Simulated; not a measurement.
Values are calculated unless marked as measured or tabulated.
These are the eigenvalues of the occupied orbitals of an atom or ion with whole-number occupations (eV). Code: a radial shooting solver on a logarithmic mesh with Libxc functionals. Model: scalar-relativistic Kohn-Sham, PBE, spin-unpolarised, spherical densities, point nucleus.

1s: -140002.5
2s: -27445.80
2p: -22227.32
3s: -7548.003
3p: -6125.053
3d: -5041.035
4s: -2445.264
4p: -1980.365
4d: -1566.116
4f: -1146.681
5s: -995.6161
5p: -836.5348
5d: -681.2702
7d: -262.1744

Which element is it, and in what charge state? The configuration may be excited.

Answer. Z = 99, einsteinium, charge +24: Es24+ in [Xe] 4f14 5d6 7d1. The list shows which subshells hold electrons but not how many an open one holds; the 1s level, -5145 hartree, gives Z - s = 101.4 by -(Z - s)^2/2, which with screening and relativity narrows Z to a few neighbours, and the depths of the outer levels then fix element, charge and occupations together.

Run time: the run behind this took 0.22 s of wall time on one thread (processor not recorded).
